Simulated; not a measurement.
Consider the substitution at a C–Ga bond: `C[NH][Ga]([CH3])[CH3]` + `OB(S)O[SiH3]` → `COB(S)O[SiH3]` + `C[NH][GaH][CH3]`.

Gas-phase electronic energies from the program, PBE0-D4/def2-TZVP geometries. CCSD(T)/CBS adds triple-zeta CCSD(T) − MP2 to the extrapolated MP2 energy (def2 sets, frozen cores). Functionals use def2-TZVPP. B3LYP here is the variant with VWN-RPA as its local correlation; programs differ in this. For Ga outer-core shells are correlated without core-valence functions, which leaves a few kJ/mol of doubt a bond. Scalar relativity is left out up to krypton. Each species was taken in one conformer, which may not be the lowest.

`C[NH][Ga]([CH3])[CH3]`:

```xyz
15

C    -2.148   -0.932    0.186
N    -1.014   -0.323    0.836
Ga    0.540    0.252    0.068
C     1.880    1.039    1.274
C     0.685    0.014   -1.880
H    -2.353   -1.946    0.555
H    -3.069   -0.347    0.306
H    -1.960   -1.015   -0.887
H    -1.138   -0.224    1.831
H     2.116    2.062    0.971
H     2.812    0.469    1.236
H     1.532    1.059    2.308
H    -0.113    0.556   -2.395
H     1.641    0.376   -2.261
H     0.588   -1.041   -2.148
```

`OB(S)O[SiH3]`:

```xyz
10

O    -0.967   -1.163   -1.932
B    -0.618   -0.730   -0.693
S    -1.353   -1.551    0.776
O     0.262    0.294   -0.622
Si    1.067    1.247    0.439
H    -1.592   -1.890   -1.937
H    -0.730   -0.809    1.704
H     2.523    1.070    0.224
H     0.679    2.656    0.199
H     0.729    0.875    1.841
```

`COB(S)O[SiH3]`:

Cartesian coordinates in Å:
```
C -1.803 0.650 -1.218
O -1.380 0.889 0.110
B -0.223 0.391 0.602
S 0.218 0.771 2.336
O 0.606 -0.373 -0.160
Si 2.007 -1.211 0.070
H -1.866 1.604 -1.745
H -2.796 0.197 -1.191
H -1.117 -0.012 -1.749
H -0.898 1.474 2.581
H 2.827 -0.574 1.131
H 1.686 -2.608 0.451
H 2.739 -1.197 -1.218
```

`C[NH][GaH][CH3]`:

Z-matrix (Å, degrees):
```
C
N 1 1.442
H 1 1.098 2 112.5
H 1 1.098 2 112.5 3 -121.6
H 1 1.092 2 110.0 3 119.2
Ga 2 1.821 1 128.6 3 -119.1
H 2 1.008 1 112.9 3 60.8
C 6 1.963 2 118.9 1 0.0
H 6 1.567 2 114.7 1 179.9
H 8 1.091 6 112.3 2 -2.3
H 8 1.093 6 110.3 2 -123.3
H 8 1.093 6 110.2 2 118.6
```

| level | ΔE (kJ/mol) | difference from CCSD(T)/CBS |
| --- | --- | --- |
| PBE-D4 | 77.1 | -6.9 |
| r2SCAN-D4 | 78.7 | -5.3 |
| PBE0-D4 | 78.1 | -5.9 |
| B3LYP-D4 | 72.0 | -12.0 |
| ωB97X-V | 71.8 | -12.2 |
| ωB97M-V | 76.7 | -7.3 |
| B2PLYP | 76.6 | -7.4 |
| PBE | 77.3 | -6.7 |
| r2SCAN | 78.9 | -5.1 |
| PBE0 | 78.3 | -5.7 |
| B3LYP | 72.2 | -11.8 |
| HF/def2-TZVPP | 63.4 | -20.6 |
| MP2/def2-TZVPP | 87.8 | 3.8 |
| SCS-MP2/def2-TZVPP | 79.5 | -4.5 |
| CCSD/def2-TZVPP | 78.9 | -5.1 |
| CCSD(T)/def2-TZVPP | 79.9 | -4.1 |
| HF/def2-QZVPP | 62.8 | -21.2 |
| MP2/def2-QZVPP | 89.9 | 5.9 |
| SCS-MP2/def2-QZVPP | 81.6 | -2.4 |
| HF/CBS(def2) | 62.7 | -21.3 |
| MP2/CBS(def2) | 91.8 | 7.8 |
| CCSD/CBS(def2) | 83.0 | -1.0 |
| CCSD(T)/CBS | 84.0 | 0 |

Largest T1 diagnostic among the species: 0.013.

In def2-TZVPP, CCSD(T) changes the Hartree–Fock value by +16.5 kJ/mol (the triples alone add +1.0 kJ/mol) and MP2 changes it by +24.4 kJ/mol.

CCSD(T)/CBS has its own doubt, a few kJ/mol and more with outer-core shells, so smaller differences from it don't rank the levels.

Wall-clock times of runs on species here (10 to 15 atoms): PBE-D4/def2-TZVPP single point (4 runs), 0.9 to 3.7 s each on 2 to 4 threads, plus one NVIDIA H100 GPU for 2 of the runs; r2SCAN-D4/def2-TZVPP single point (4 runs), 1.4 to 4.8 s each on 2 to 4 threads, plus one NVIDIA H100 GPU for 2 of the runs; B97M-V/def2-TZVPP single point (3 runs), 2.3 to 6.5 s each on 2 to 4 threads, plus one NVIDIA H100 GPU for one of the runs; wB97M-V/def2-TZVPP single point (4 runs), 3.4 to 8 s each on 2 to 4 threads, plus one NVIDIA H100 GPU for 2 of the runs; CCSD(T)/def2-TZVPP single point (4 runs), 6.5 s to 2.1 min each on 2 to 4 threads, plus one NVIDIA H100 GPU for 2 of the runs; PBE0-D4/def2-TZVP vibrational analysis (3 runs), 46 s to 2.4 min each on 2 to 4 threads, plus one NVIDIA H100 GPU for one of the runs. They ran on various AMD EPYC processors. The hosts and some GPUs were shared with other jobs. The program was a development build.
